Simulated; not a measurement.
Po III, 82 electrons, occupied as [Hg] 6p2.

Method: scalar-relativistic Kohn-Sham, PW91, spin-polarised, spherical densities, point nucleus; open shells are filled with parallel spins first (spin-orbit coupling, left out, can overturn this in heavy ions); computed with a radial shooting solver on a logarithmic mesh with Libxc functionals.

Energy parts (hartree):
part                       energy
total                 -22193.7475
kinetic                25277.6265
electron-nucleus      -55500.6121
Hartree                 8433.4850
exchange-correlation    -404.2468

Orbitals (lengths in bohr, moments of r in powers of bohr):
orbital  occ.  eigenvalue (hartree)      <r>
1s up       1             -3429.309  0.01553
1s down     1             -3429.307  0.01553
2s up       1             -619.4789  0.06535
2s down     1             -619.4784  0.06535
2p up       3             -528.3628  0.05967
2p down     3             -528.3618  0.05967
3s up       1             -150.8597   0.1687
3s down     1             -150.8589   0.1687
3p up       3             -124.9299   0.1711
3p down     3             -124.9290   0.1711
3d up       5             -99.33204   0.1551
3d down     5             -99.33120   0.1551
4s up       1             -35.60335   0.3700
4s down     1             -35.60194   0.3700
4p up       3             -27.11214   0.3954
4p down     3             -27.11063   0.3954
4d up       5             -17.54476   0.4143
4d down     5             -17.54307   0.4143
4f up       7              -7.04241   0.4290
4f down     7              -7.04050   0.4289
5s up       1              -6.99604   0.8089
5s down     1              -6.99195   0.8089
5p up       3              -4.57896   0.9206
5p down     3              -4.57463   0.9200
5d up       5              -1.89656    1.172
5d down     5              -1.88508    1.164
6s up       1              -1.27410    1.977
6s down     1              -1.22174    1.962
6p up       2              -0.80598    2.468
6p down     0              -0.74632    2.486
7s up       0              -0.40561    4.488

The highest occupied level is 6p up at -21.932 eV. The density falls to 0.001 e/bohr^3 at r = 4.00 bohr. Spin moment in Bohr magnetons: 2.

Timing: the calculation behind this took 0.35 s on one thread (processor not recorded).
